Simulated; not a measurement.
Fractional charge and spin in the 6p shell of neptunium: the spin-up occupation runs from 2 to 3 and the spin-down occupation from 2 to 3; the fullest corner is Np3+, [Hg] 5f(up 2, down 2) 6p(up 3, down 3). Calculated with a radial shooting solver on a logarithmic mesh with Libxc functionals: scalar-relativistic Kohn-Sham, LDA (Slater exchange, Perdew-Wang correlation), spin-polarised, spherical densities, finite nucleus; Fermi nuclear charge, rms radius of each element as measured or else 0.836 A^(1/3) + 0.57 fm. Energy (eV) above the fullest corner. The planes named below are the two flat planes that join the four corners, with an edge along up + down = one added electron.

down \ up,2,2.5,3
2,117.930,83.763,52.654
2.5,83.763,52.819,24.867
3,52.654,24.867,0.000

Corners above the fullest one (they belong to Np4+ and the next ion): (up 3, down 2) 52.654 eV, (up 2, down 3) 52.654 eV, (up 2, down 2) 117.93 eV. With half an added electron in each spin the energy lies 0.165 eV from the planes, and with half an added electron in spin up alone -1.529 eV. The planes are only a guide here: the flat-plane condition holds for ground states with one frontier orbital, while this shell lies below other occupied shells, so the corners above the fullest one are inner-hole states and not the ground states of those ions.

Run times: 6 timed runs behind this took 0.33 to 4 s of wall time each (median 0.34 s), on one thread (processor not recorded).
